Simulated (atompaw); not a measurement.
## How hard is this Ge PAW (atompaw) potential?

```
Element                 : germanium (Ge)
Generator               : atompaw 4.2.0.5
Type                    : PAW
Functional              : PBE
Relativity              : scalar-relativistic
Frozen core             : [Ar] 3d10
Valence charge          : 4
Reference configuration : 4s1.75 4p2.25
Partial waves           : 4s (bound): rc 1.85 bohr; 4s channel at 2.25 Ry: rc 1.85 bohr; 4p (bound): rc 1.85 bohr; 4p channel at 2.4 Ry: rc 1.85 bohr; 4d channel at 0.05 Ry: rc 1.50 bohr
Local potential         : troulliermartins scheme with l = 3 at 0 Ry, radius 1.50 bohr
Core correction         : smooth core density matched at 0.95 bohr
Augmentation charge     : besselshape compensation charge, radius 1.75 bohr; PAW radius 1.85 bohr; waves and projectors: custom rrkj gramschmidtortho
```

The pseudo-atom Hamiltonian at the reference potential is diagonalised in spherical Bessel functions j_l(qr) that vanish at 20 bohr, with q² up to the cutoff. All-electron valence levels (Ry): 4s -0.8806, 4p -0.2995.

**Question.** How do the lowest levels (Ry) of each channel move with the cutoff, and are there ghosts?

**Answer.**

```csv
cutoff (Ry),s #1,p #1,p #2,d #1,f #1,Σ f·Δε (mRy)
8,-0.8791,-0.2993,0.0233,0.0513,0.1082,3.1
10,-0.8801,-0.2994,0.0232,0.0508,0.1082,1.1
12,-0.8805,-0.2994,0.0232,0.0503,0.1082,0.5
15,-0.8805,-0.2994,0.0232,0.0498,0.1082,0.4
18,-0.8805,-0.2994,0.0232,0.0490,0.1082,0.4
400,-0.8807,-0.2995,0.0232,-1.3842,0.1082,0.0
```

Result: ghost state, extra bound levels that the all-electron valence spectrum of the same l lacks: d at -18.8 eV (a true bound ghost makes a file unfit for plane-wave use); 10 mRy is reached at 8 Ry and 1 mRy at 12 Ry.

The atompaw run behind this took 5.1 s on one thread (processor not recorded).
